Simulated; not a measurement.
Reactions of ClH6NSi2, SMILES `N[SiH]([SiH3])Cl`.

Computed with an electronic-structure code on PBE0-D4/def2-TZVP structures; ΔE is electronic, products minus reactants. CBS: MP2 limit from def2 TZ/QZ plus the TZ coupled-cluster correction, frozen cores. This one scheme is used for every species, atoms too. DFT in def2-TZVPP. Open shells (•) are unrestricted, without spin–orbit coupling. Spin–orbit coupling would lower the free atoms: a little for Cl. Bonds to Ge are less sure, by a few kJ/mol each and by 10 to 20 or more in all where they break to atoms, as the def2 sets lack core-valence functions. Scalar relativity is left out up to krypton. One conformer a species, not always the lowest.

```tsv
reaction	CCSD(T)/CBS(def2) (eV)
`N[SiH]([SiH3])Cl` + H₂ → `N[SiH2][SiH3]` + HCl	?
`N[SiH]([SiH3])Cl` → Cl• + `N[SiH][SiH3]`•	4.90
`N[SiH]([SiH3])Cl` → `N[SiH2][SiH2]Cl`	0.22
`N[SiH]([SiH3])Cl` + `B[CH2][GeH2][SiH3]` → `B[SiH]([SiH3])Cl` + `N[CH2][GeH2][SiH3]`	1.99
```

Question: Fill in the missing values. (Estimate.)

Answer: the program gave: `N[SiH]([SiH3])Cl` + H₂ → `N[SiH2][SiH3]` + HCl: +0.99 eV.

Largest T1 diagnostic: 0.016, for `N[SiH][SiH3]`•.

Wall-clock times of runs on species here: CCSD(T)/def2-TZVPP single point (9 runs), 0.1 s to 9.4 min each. They ran on 2 to 4 threads of Arm Neoverse V1 or Arm Neoverse V2 (where recorded), plus one NVIDIA H100 GPU for one of the runs. Some shared hosts and GPUs; development build.
